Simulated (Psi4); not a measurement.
HfI₄ (SMILES [I][Hf]([I])([I])[I]), singlet, at a GFN2-xTB geometry (such geometries of metal compounds can be far from the true shape) (core potentials on Hf, I), with bond 4-1 at 1.3 times its length.

Here is a job for Psi4.
```
memory 2 GB

molecule {
0 1
  Hf   -0.00000000    0.00000000   -0.00000000
  I     2.15787916   -0.67548443   -1.60777706
  I     0.88007107    0.43252268    2.59539358
  I    -1.54545101    3.00470075   -1.26190917
  I    -1.84914175   -2.06834653   -0.01691715
}

set basis def2-sv(p)

energy('scf')
print_variables()
```

Q: Predict the nuclear repulsion energy from HF/def2-SV(P) (Psi4).

A: 624.2975 Eh

Q: What is the computed total energy (HF/def2-SV(P))?

A: -1234.280276 Ha

Q: Estimate the number of basis functions that HF/def2-SV(P) returns for this input.

A: 129

Q: What is the computed dipole moment (HF/def2-SV(P))?

A: 5.17 D
